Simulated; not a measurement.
S XV, 2 electrons, occupied as [He] (the NIST ground configuration).

All-electron calculation, non-relativistic Kohn-Sham, BLYP, spin-polarised, spherical densities, point nucleus. Program: a radial shooting solver on a logarithmic mesh with Libxc functionals.

Energy parts (hartree):
total: -246.08416
kinetic: 246.03381
electron-nucleus: -501.91135
Hartree: 19.53576
exchange-correlation: -9.74236

Orbitals (lengths in bohr, moments of r in powers of bohr; <r^-3> diverges for s and p1/2; r(90%) holds 90 % of the orbital's charge):
| orbital | occ. | eigenvalue (hartree) | <r> | r(90%) | <1/r> | <r^-3> |
|---|---|---|---|---|---|---|
| 1s | 2 | -114.5939 | 0.09616 | 0.171 | 15.68 | - |

The highest occupied level is 1s at -3118.3 eV. The electron density at the nucleus is 2509 e/bohr^3.

Cost: the calculation behind this took 0.06 s of wall time on one thread (processor not recorded).
